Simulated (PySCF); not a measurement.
Nitrogen placed at different ring positions: biphenyl 2N. All species are isolated molecules in the gas phase. One relaxed conformer stands for each flexible species; it need not be the lowest. Strings in code marks are SMILES.

Calculation: PySCF with PBE-D3(BJ)/def2-TZVP // B3LYP-D3(BJ)/def2-SVP. All candidates: neutral, multiplicity 1. Excitations are Tamm–Dancoff values on a coarser integration grid. The basis has no diffuse functions, so Rydberg states are missing or too high.

```
Item                    Value
-------------------  --------
HOMO–LUMO gap         3.50 eV
LUMO                 -2.35 eV
T1 excitation (TDA)   3.39 eV
```

**Question.** Which member has these values?
A. `c1ccc(-c2ccncc2)nc1` (N–C–C–C torsion 1°)
B. `c1ccc(-c2ncccn2)cc1` (C–C–C–N torsion 180°)
C. `c1cc(-c2ccncc2)ccn1` (C–C–C–C torsion 34°)
D. `c1cncc(-c2cccnc2)c1` (C–C–C–C torsion 37°)

**Answer.** D, `c1cncc(-c2cccnc2)c1` (C–C–C–C torsion 37°). The others give `c1ccc(-c2ncccn2)cc1` (C–C–C–N torsion 180°): 3.27 eV, -2.42 eV, 3.14 eV; `c1cc(-c2ccncc2)ccn1` (C–C–C–C torsion 34°): 3.34 eV, -2.71 eV, 3.16 eV; `c1ccc(-c2ccncc2)nc1` (N–C–C–C torsion 1°): 3.17 eV, -2.63 eV, 3.00 eV
